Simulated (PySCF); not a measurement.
CH4Cl2OSi, SMILES Cl[SiH](OC)Cl.

The structure is a stationary point at PBE0-D3(BJ)/def2-SVP. Other conformers were not sampled.

Two levels are set side by side: TDA-PBE/def2-SVPD (PySCF) and TDA-PBE0/def2-SVPD (PySCF). Vertical, same geometry. The lowest singlet is HOMO→LUMO 96 % with PBE and HOMO→LUMO 69 %, HOMO→LUMO+1 24 % with the other functional; states are paired by order. Differences are taken from unrounded values.

```csv
quantity,TDA-PBE0,TDA-PBE,TDA-PBE minus TDA-PBE0
lowest singlet excitation (eV),7.80,6.71,-1.09
lowest triplet excitation (TDA) (eV),7.42,6.49,-0.93
```

Functionals without exact exchange tend to place singlet excitations lower, as here. Differences between two approximate levels are no errors against the true value.

Rough cost on one machine, each run with all the roots and properties that it gave: TDA-PBE0 against TDA-PBE about 3 times.
